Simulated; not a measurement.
Polarisability of the astatine ion At4+, [Hg] 6p1, at imaginary frequency. All-electron calculation, scalar-relativistic Kohn-Sham, exchange-only LDA, spin-polarised, spherical densities, finite nucleus; open shells are filled with parallel spins first (spin-orbit coupling, left out, can overturn this in heavy ions); Fermi nuclear charge, rms radius 5.5391 fm. Program: a radial shooting solver on a logarithmic mesh with Libxc functionals. Response by self-consistent Sternheimer equations with the Hartree and adiabatic exchange-only LDA kernel, the relativistic mass of each level held fixed and spin-orbit coupling left out.

w (hartree),alpha1(iw) (bohr^3)
0.00266,7.991
0.0143,7.988
0.0360,7.974
0.0697,7.928
0.118,7.813
0.186,7.569
0.280,7.109
0.413,6.349
0.605,5.284
0.892,4.051
1.35,2.863
2.12,1.835
3.59,0.9900
6.94,0.3922
17.5,0.09647

Static values: alpha1 = 7.991 bohr^3 (1.184 angstrom^3; uncoupled 13.95). C6 = 47.07, triple-dipole C9 = 255.8 atomic units. One-pole (London) frequency 4 C6 / (3 alpha1^2) = 0.983 hartree, against 1.533 for minus the highest occupied eigenvalue.

Run time: the run behind this needed 4.2 s of wall time on one thread (processor not recorded).
